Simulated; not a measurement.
`OC#C[SiH3]` + `NC[SeH]` → `NC[Se][SiH3]` + `C#CO`  (ligand exchange at the Si–C bond)

Calculated with an electronic-structure code (gas phase, PBE0-D4/def2-TZVP geometries, no zero-point term in ΔE). CBS: MP2 limit from def2 TZ/QZ plus the TZ coupled-cluster correction, frozen cores. This one scheme is used for every species. DFT in def2-TZVPP. For Se outer-core shells are correlated without core-valence functions, which leaves a few kJ/mol of doubt a bond. Scalar relativity is left out up to krypton. One conformer a species, not always the lowest.

CCSD(T)/CBS gives -0.27 eV.

(1) Another level gave -0.26 eV. Which?
A. CAM-B3LYP-D4/def2-TZVPP
B. BLYP/def2-TZVPP
C. MP2/def2-TZVPP
D. BHLYP/def2-TZVPP

Largest T1 diagnostic among the species: 0.013.

Answers

(1) C. MP2/def2-TZVPP -0.26, BLYP -0.12, BHLYP -0.18, CAM-B3LYP-D4 -0.22 eV.

The D4 term adds −0.09 eV with B3LYP and −0.05 eV with PBE0; it sums over pairs of atoms, weighted by their polarisabilities, and B3LYP, whose exchange is more repulsive, gets the larger term. Leaving LDA and LC-ωPBE aside and taking each functional with its dispersion term where it has one, the values, not all of them listed here, spread over 0.12 eV, from PBE0-D4 to B97M-V. LDA lies −0.06 eV from PBE without D4. In def2-TZVPP, CCSD(T) changes the Hartree–Fock value by −0.09 eV (the triples alone add −0.01 eV) and MP2 changes it by −0.12 eV.

B3LYP here is the variant with VWN-RPA as its local correlation; programs differ in this.

CCSD(T)/CBS has its own doubt, a few kJ/mol and more with outer-core shells, so smaller differences from it don't rank the levels.

Wall times of runs on species here (5 to 11 atoms): LC-wPBE/def2-TZVPP single point (4 runs), 0.55 to 3.1 s each; CAM-B3LYP-D4/def2-TZVPP single point (4 runs), 0.55 to 3.9 s each; PBE0-D4/def2-TZVP relaxation (4 runs), 3.5 to 41 s each; PBE0-D4/def2-TZVP vibrational analysis (4 runs), 10 s to 2.8 min each. They ran on 2 to 4 threads of Arm Neoverse V1 or Arm Neoverse V2 (where recorded). Some hosts were shared with other jobs. The program was a development build.
